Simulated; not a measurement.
Results of a calculation; reference values are marked as such.
Species: the bohrium ion Bh+. Configuration: [Rn] 5f14 6d4 7p2 (not the ground configuration). Code: a radial shooting solver on a logarithmic mesh with Libxc functionals. Model: scalar-relativistic Kohn-Sham, PBE, spin-polarised, spherical densities, finite nucleus; open shells are filled with parallel spins first (spin-orbit coupling, left out, can overturn this in heavy ions); Fermi nuclear charge, rms radius 5.97 fm (estimated from 0.836 A^(1/3) + 0.57 fm).

Unscreened Slater integrals over Kohn-Sham orbitals (hartree). They are taken over the spin-up orbitals.

integral      value
F0(7p,7p)   0.25176
F2(7p,7p)   0.13862
F0(7p,6d)   0.30088
F2(7p,6d)   0.11393
G1(7p,6d)  0.063511
G3(7p,6d)  0.048990
F0(7p,5f)   0.32678
F2(7p,5f)  0.047659
G2(7p,5f)  0.011653
G4(7p,5f)  0.010475
F0(7p,6p)   0.31600
F2(7p,6p)  0.077234
G0(7p,6p)  0.012967
G2(7p,6p)  0.018157
F0(6d,6d)   0.45726
F2(6d,6d)   0.24273
F4(6d,6d)   0.16169
F0(6d,5f)   0.57389
F2(6d,5f)   0.16775
F4(6d,5f)  0.083400
G1(6d,5f)  0.065633
G3(6d,5f)  0.055489
G5(6d,5f)  0.043712
F0(6d,6p)   0.53206
F2(6d,6p)   0.25513
G1(6d,6p)   0.28097
G3(6d,6p)   0.17647
F0(5f,5f)    1.0881
F2(5f,5f)   0.54911
F4(5f,5f)   0.36326
F6(5f,5f)   0.26875
F0(5f,6p)   0.79035
F2(5f,6p)   0.32501
G2(5f,6p)   0.17412
G4(5f,6p)   0.13471
F0(6p,6p)   0.67781
F2(6p,6p)   0.37176

Derived for the open shells (J is the average intra-shell exchange parameter used in DFT+U). 6d: Racah B = F2/49 - 5 F4/441 = 0.003120 hartree, C = 35 F4/441 = 0.01283 hartree, C/B = 4.11, F4/F2 = 0.666, J = (F2 + F4)/14 = 0.02889 hartree. 7p: J = F2/5 = 0.02772 hartree.

Timing: the run behind this took 0.46 s of wall time on one thread (processor not recorded).
